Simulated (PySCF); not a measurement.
Parent: `[CH3:1][S:2][GeH3:3]`, CH6GeS.

Method used: PBE0-D3(BJ)/def2-SVP geometry optimisation, gas phase (PySCF). One conformer each, not checked by frequencies here.

| coordinate of the parent | value |
| --- | --- |
| C1–S2 | 1.820 Å |
| S2–Ge3 | 2.220 Å |
| C1–S2–Ge3 | 99.5° |

**Question.** How does the shared frame change in `[CH3:1][S:2][GeH2:3][PH2:4]` with C1–S2–Ge3–P4 -179°, S2–Ge3–P4–H -170° and -76°, CH7GePS? Atoms pair as C1 = C1, S2 = S2, Ge3 = Ge3 (parent first).

**Answer.** 
```csv
parent,relative,value in the relative,change
C1–S2,C1–S2,1.820 Å,0.000
S2–Ge3,S2–Ge3,2.222 Å,+0.002
C1–S2–Ge3,C1–S2–Ge3,100.1°,+0.6
```

No shared bond changes by more than 0.004 Å. Bonds of the relative outside the shared frame: Ge3–P4 2.322 Å.

**Question.** How does the shared frame change in `[CH3:1][O:2][C:3](=[O:4])[GeH2:5][S:6][CH3:7]` with C1–O2–C3–O4 1°, O2–C3–Ge5–S6 113°, C3–Ge5–S6–C7 62°, C3H8GeO2S? Atoms pair as C1 = C7, S2 = S6, Ge3 = Ge5 (parent first).

**Answer.** 
```
   parent   relative  value in the relative  change
    C1–S2      C7–S6                1.823 Å  +0.003
   S2–Ge3     S6–Ge5                2.214 Å  -0.006
C1–S2–Ge3  C7–S6–Ge5                  99.7°    +0.2
```

Of the parent's bonds, S2–Ge3 changes most (-0.006 Å). Bonds of the relative outside the shared frame: C1–O2 1.423, O2–C3 1.334, C3=O4 1.205, C3–Ge5 1.992 Å. Point group Cs → C1.

**Question.** How does the shared frame change in `[CH3:1][S:2][GeH2:3][Cl:4]` with C1–S2–Ge3–Cl4 58°, CH5ClGeS? Atoms pair as C1 = C1, S2 = S2, Ge3 = Ge3 (parent first).

**Answer.** 
```tsv
parent	relative	value in the relative	change
C1–S2	C1–S2	1.822 Å	+0.002
S2–Ge3	S2–Ge3	2.201 Å	-0.019
C1–S2–Ge3	C1–S2–Ge3	99.4°	-0.1
```

Of the parent's bonds, S2–Ge3 changes most (-0.019 Å). Bonds of the relative outside the shared frame: Ge3–Cl4 2.172 Å. Point group Cs → C1.

**Question.** How does the shared frame change in `[CH3:1][S:2][GeH2:3][CH:4]1[CH2:5][CH2:6]1` with C1–S2–Ge3–C4 -57°, S2–Ge3–C4–C5 91°, C4H10GeS? Atoms pair as C1 = C1, S2 = S2, Ge3 = Ge3 (parent first).

**Answer.** 
```
   parent   relative  value in the relative  change
    C1–S2      C1–S2                1.821 Å  +0.001
   S2–Ge3     S2–Ge3                2.223 Å  +0.003
C1–S2–Ge3  C1–S2–Ge3                  99.4°    -0.1
```

No shared bond changes by more than 0.004 Å. Bonds of the relative outside the shared frame: Ge3–C4 1.936, C4–C5 1.507, C5–C6 1.494, C4–C6 1.508 Å. Point group Cs → C1.

**Question.** How does the shared frame change in `[CH3:1][S:2][GeH2:3][NH2:4]` with C1–S2–Ge3–N4 -55°, S2–Ge3–N4–H 162° and -68°, CH7GeNS? Atoms pair as C1 = C1, S2 = S2, Ge3 = Ge3 (parent first).

**Answer.** 
| parent | relative | value in the relative | change |
| --- | --- | --- | --- |
| C1–S2 | C1–S2 | 1.823 Å | +0.003 |
| S2–Ge3 | S2–Ge3 | 2.213 Å | -0.007 |
| C1–S2–Ge3 | C1–S2–Ge3 | 98.8° | -0.7 |

Of the parent's bonds, S2–Ge3 changes most (-0.007 Å). Bonds of the relative outside the shared frame: Ge3–N4 1.834 Å. Point group Cs → C1.

Run times: 6 timed runs behind this (PBE0-D3(BJ)/def2-SVP geometry optimisation; inputs of 9 to 16 atoms) took 20 s to 3.6 min of wall time each (median 64 s), on one thread of Arm Neoverse N1 or Arm Neoverse V2. The hosts were shared, so the times are rough.
